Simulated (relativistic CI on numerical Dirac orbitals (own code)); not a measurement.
Calculated at this level of theory: Dirac-Coulomb-Breit CI, KLI orbitals optimised for each configuration, model QED (radiative potential, 1s self-energy scaled to tabulated hydrogen-like ionisation energies), unscaled Slater integrals (own radial code, finite nucleus).

Configuration list (outside the closed core [Kr] 4d10 4f14 5s2): 5p6.5d10.6s, 5p6.5d10.5f, 5p6.5d10.6p, 5p6.5d10.6d, 5p6.5d9.6s.5f, 5p6.5d10.6f, 5p6.5d9.6s2, 5p6.5d10.6g, 5p6.5d10.5g, 5p6.5d10.7s, 5p6.5d9.6s.5g, 5p6.5d9.6s.6p, 5p5.5d10.6s.5f, 5p6.5d10.7p, 5p6.5d10.7d, 5p6.5d9.6s.6d, 5p6.5d10.8s, 5p6.5d10.8p, 5p5.5d10.6s.5g. Double excitations out of closed p, d and f shells are left out; levels of such configurations are missing from the list, as are those of other unlisted configurations, and high levels can miss mixing partners.

At this charge transitions that keep the count of f electrons are usually good to a few per cent. Levels that differ in their count of f electrons can be misplaced by several ten thousand cm⁻¹, since the correlation energy of f electrons is missing or only estimated; rates across such gaps can be off by orders of magnitude.

Outline of the computed level scheme of Es XXI. Lowest level of each configuration: 5p6.5d10.6s 2S_1/2 at 0.000 eV; 5p6.5d10.5f 2F°_5/2 at 17.422 eV; 5p6.5d10.6p 2P°_1/2 at 32.079 eV; 5p6.5d10.6d 2D_3/2 at 113.833 eV; 5p6.5d9.6s2 2D_5/2 at 126.905 eV; 5p6.5d9.6s.5f 4P°_1/2 at 135.341 eV; 5p6.5d10.5g 2G_9/2 at 153.107 eV; 5p6.5d9.6s.6p 4P°_5/2 at 154.328 eV.

Some strong electric-dipole decays among the lowest 45 levels: 5p6.5d10.5g 2G_7/2 → 5p6.5d10.5f 2F°_5/2 (7.7e+11 s⁻¹); 5p6.5d10.5g 2G_9/2 → 5p6.5d10.5f 2F°_7/2 (7.6e+11 s⁻¹); 5p6.5d10.6d 2D_3/2 → 5p6.5d10.6p 2P°_1/2 (2.2e+11 s⁻¹); 5p6.5d9.6s.5f 4D°_1/2 → 5p6.5d10.6s 2S_1/2 (1.3e+11 s⁻¹); 5p6.5d9.6s.5f 4D°_3/2 → 5p6.5d10.6s 2S_1/2 (1.2e+11 s⁻¹); 5p6.5d10.6d 2D_3/2 → 5p6.5d10.5f 2F°_5/2 (1.1e+11 s⁻¹); 5p6.5d10.6d 2D_5/2 → 5p6.5d10.5f 2F°_7/2 (1.1e+11 s⁻¹); 5p6.5d10.6d 2D_5/2 → 5p6.5d10.6p 2P°_3/2 (1.0e+11 s⁻¹).

LS names give the leading component of a level, which can be under half, so a name can repeat, a term be missing and a line seem to break the LS rules.

The run behind this needed 1.7 s of wall time on one thread of Arm Neoverse V2. The host was shared with other jobs, which can slow a run.
